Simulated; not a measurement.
PBE against PBE0 for GeF2(OH)2, multiplicity 1. Each level is taken at its own relaxed geometries (where no basis is named, def2-TZVP; DFT functionals carry a dispersion term only where D3 is named).

The structure compared is the lowest at PBE0 among those that both levels reach and that pass the checks made (modes over 15 cm⁻¹, clear bonding, no singlet with degenerate open orbitals and, where defined, T1 under 0.022 for singlets or 0.03 for open shells and <S²> within 0.1 of the pure value). Its geometry at PBE0:

```xyz
7

Ge     0.1094     0.1094     0.0000
F      1.5055     0.2026    -0.9934
F      0.2026     1.5055     0.9935
O     -1.3609     0.1553    -0.9149
H     -1.6629     1.0510    -1.0907
O      0.1553    -1.3609     0.9149
H      1.0510    -1.6629     1.0907
```
Charge 0, spin multiplicity 1.

```tsv
quantity	PBE	PBE0	PBE − PBE0
[OH][Ge]([OH])([F])[F] (C1) above [OH][Ge]([OH])([F])[F] (C2) [another conformation, H–O–Ge–O torsions 28/162° against 152°] (kcal/mol)	0.3	0.2	+0.1
C2v saddle (mode on H atoms) above the C2 minimum (kcal/mol)	0.1	0.1	0.0
Cs saddle (mode on H atoms) above the C1 minimum (kcal/mol)	0.1	0.1	+0.1
mean F–Ge bond (Å)	1.743	1.716	+0.027
mean O–Ge bond (Å)	1.758	1.732	+0.025
mean O–H bond (Å)	0.974	0.961	+0.012
highest mode (cm⁻¹)	3719	3888	-170
harmonic zero-point energy (kcal/mol)	19.48	20.35	-0.87
```

Energy differences are electronic, without zero-point terms. The ab initio and DFT runs are restricted. Only some starts were tried; other isomers or loose complexes may lie lower. Modes are matched by rank, not by symmetry. 

PBE0 is itself an approximate functional, so these are differences between two approximations. Differences are taken before rounding.
Bonds are judged by distance (1.2 times the sum of covalent radii, 1.32 for bridging hydrogen, 1.5 where pieces are held stiffly; atoms across a flat four-ring of two O, N, S or halogen bridges, and doubly bridged s-block atoms, are not joined).
